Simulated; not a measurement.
Input (r2SCANh/def2-TZVPD):

Input:
```yaml
crystal:
  periodic: [false, false, false]
  atoms:
    - {symbol: Y, position_ang: [-0.00031408, -0.05391020, 0.02243749]}
    - {symbol: F, position_ang: [-1.84088475, -0.97428443, -0.02258811]}
    - {symbol: F, position_ang: [0.01105009, 1.89668693, -0.78940358]}
    - {symbol: F, position_ang: [1.83119567, -0.68879165, 0.71476255]}
basis:
  gaussian:
    orbitals: def2-TZVPD
hamiltonian:
  xc: {name: r2SCANh}
magnetization: {spin_polarized: true, initial_magnetization: 2}
output: {forces: true}
```

Output:

```
Functional definition: r2SCANh
integrals: 0.07 GiB planned
927 factors; their error is unknown
mean field: 0.83 GiB planned
mean field evaluation 1: about -9189.0358 eV, gradient 4.1e1 eV
mean field evaluation 2: about -9139.6740 eV, gradient 1.3e2 eV
mean field evaluation 4: about -9189.9275 eV, gradient 3.4e1 eV
mean field evaluation 8: about -9194.4599 eV, gradient 5.5e0 eV
mean field evaluation 16: about -9194.5993 eV, gradient 6.9e-2 eV
mean field evaluation 32: about -9194.5994 eV, gradient 8.7e-5 eV
mean field evaluation 64: about -9194.4756 eV, gradient 1.7e-1 eV
mean field evaluation 96: about -9194.4788 eV, gradient 5.4e-2 eV
mean field evaluation 128: about -9194.4789 eV, gradient 8.9e-2 eV
mean field -9194.59936413 eV, -337.8952943086 hartree, gradient 1.3e-6 eV, S^2 2.007862; 8 other end points of the search recorded, 0 dependent functions left out
the calculation of the forces begins
reference -9194.59939995 eV, -337.8952956250 hartree; 20, 18 occupied and 140, 142 virtual orbitals, 927 factors
Total energy: -9194.59939995 eV, -337.8952956250 hartree
Atom 0 at    -0.000314    -0.053910     0.022437 Å, force     0.000125     0.021394    -0.008904 eV/Å
Atom 1 at    -1.840885    -0.974284    -0.022588 Å, force     0.106760     0.051791     0.003277 eV/Å
Atom 2 at     0.011050     1.896687    -0.789404 Å, force    -0.000632    -0.108415     0.045123 eV/Å
Atom 3 at     1.831196    -0.688792     0.714763 Å, force    -0.106253     0.035230    -0.039496 eV/Å
Dipole moment:    -0.000370    -0.063466     0.026414 e Å
```

The spin state was set by rule to a triplet; other spins were not relaxed. This is an excited state of YF3, whose ground state is a closed-shell singlet (Y(III), d0). The run is a single point at a C2v B3LYP-D3(BJ)/def2-TZVP geometry.
